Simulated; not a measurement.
Results at the PBE0-D4/def2-TZVP geometry: HOMO energy (ωB97M-V/def2-TZVPP) -10.23 eV; HOMO–LUMO gap (PBE/def2-TZVPP) 4.00 eV; LUMO energy (PBE/def2-TZVPP) -2.60 eV.

Each molecule was computed in one conformer, which needn't be the lowest.

Q: Which molecule gave them?
A. `C=C1C=C1OC`
B. `ClC[SiH2]Cl`
C. `OB[CH2][AlH2]`
D. `C=NB(F)[SiH3]`

A: D. The others give `ClC[SiH2]Cl`: -10.60, 5.90, -1.13; `C=C1C=C1OC`: -7.72, 3.82, -0.77; `OB[CH2][AlH2]`: -10.09, 4.43, -2.22.

Wall times of runs on species here: PBE0-D4/def2-TZVP vibrational analysis (2 runs), 2.6 to 4 min each. They ran on 2 threads of Arm Neoverse V1 or Intel Xeon Platinum 8259CL. Shared hosts; development build.
